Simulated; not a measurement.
Hf(C5H4Me)2(CCH)2 (C₁₆H₁₆Hf) was relaxed with PBE-D4 (def2-SVP) in these states: charge +1 doublet, neutral singlet. The geometries follow in no particular order.

In the def2 sets Hf takes a core potential; there is no spin–orbit coupling.

A:

```xyz
33

Hf   -0.267   -0.266   -0.130
C     0.308    1.645   -1.774
C     0.812    1.422   -3.155
C    -1.074    1.811   -1.380
C    -1.109    2.133   -0.006
C     0.255    2.140    0.490
C     1.115    1.825   -0.585
H     1.761    0.852   -3.160
H     1.023    2.409   -3.629
H     0.066    0.907   -3.789
H    -1.934    1.744   -2.058
H    -2.002    2.387    0.579
H     0.565    2.411    1.507
H     2.210    1.776   -0.556
C     0.138   -0.899    2.317
C     1.426   -0.605    3.022
C    -1.039   -0.070    2.292
C    -2.074   -0.744    1.561
C    -1.560   -1.999    1.149
C    -0.187   -2.088    1.602
H     2.290   -1.040    2.483
H     1.410   -1.050    4.040
H     1.596    0.482    3.143
H    -1.148    0.887    2.820
H    -3.092   -0.371    1.388
H    -2.107   -2.781    0.607
H     0.476   -2.950    1.457
C    -1.458   -1.162   -1.723
C    -2.066   -1.718   -2.658
H    -2.586   -2.212   -3.474
C     1.705   -1.119   -0.523
C     2.799   -1.646   -0.800
H     3.747   -2.112   -1.055
```

B:

```
atom   x (Å)   y (Å)   z (Å)
 Hf1  -0.002  -0.327  -0.019
  C2  -2.193   0.640   0.906
  C3  -3.442   0.635   0.075
  C4  -1.766  -0.388   1.807
  C5  -0.533   0.008   2.400
  C6  -0.186   1.292   1.872
  C7  -1.212   1.679   0.960
  H8  -3.306   1.231  -0.848
  H9  -4.293   1.070   0.641
 H10  -3.716  -0.397  -0.219
 H11  -2.296  -1.330   1.988
 H12   0.040  -0.564   3.141
 H13   0.697   1.886   2.138
 H14  -1.241   2.608   0.379
 C15   2.487   0.105  -0.395
 C16   3.012   1.479  -0.691
 C17   2.341  -0.497   0.892
 C18   1.856  -1.831   0.723
 C19   1.713  -2.067  -0.677
 C20   2.085  -0.876  -1.361
 H21   2.492   1.927  -1.560
 H22   4.098   1.440  -0.924
 H23   2.884   2.160   0.174
 H24   2.584  -0.016   1.848
 H25   1.641  -2.550   1.524
 H26   1.349  -2.991  -1.140
 H27   2.058  -0.720  -2.446
 C28  -1.261  -2.042  -0.623
 C29  -2.007  -2.949  -1.024
 H30  -2.654  -3.736  -1.391
 C31  -0.245   1.023  -1.760
 C32  -0.414   1.743  -2.756
 H33  -0.572   2.357  -3.634
```

**Question.** Judge from the bond lengths which geometry belongs to which state (an estimate).

**Answer.** A is the charge +1 doublet (Hf1–C5 2.545 Å, Hf1–C6 2.539 Å, Hf1–C31 2.184 Å); B is the neutral singlet (Hf1–C5 2.500 Å, Hf1–C6 2.496 Å, Hf1–C31 2.216 Å).

Time and hardware: of two timed runs behind this (PBE-D4/def2-SVP relaxation; inputs of 33 atoms), the shorter took 29 s of wall time and the longer 49 s, on one NVIDIA H100 GPU, with 2 threads of AMD EPYC 7R13. Launch command: `dft run in.yaml --threads 2 --pin off --events-out ev --progress --plain --max-ram 32768MiB --backend cuda --devices 0, --max-vram 18GiB`. The hosts and some GPUs were shared, and the program was a development build.
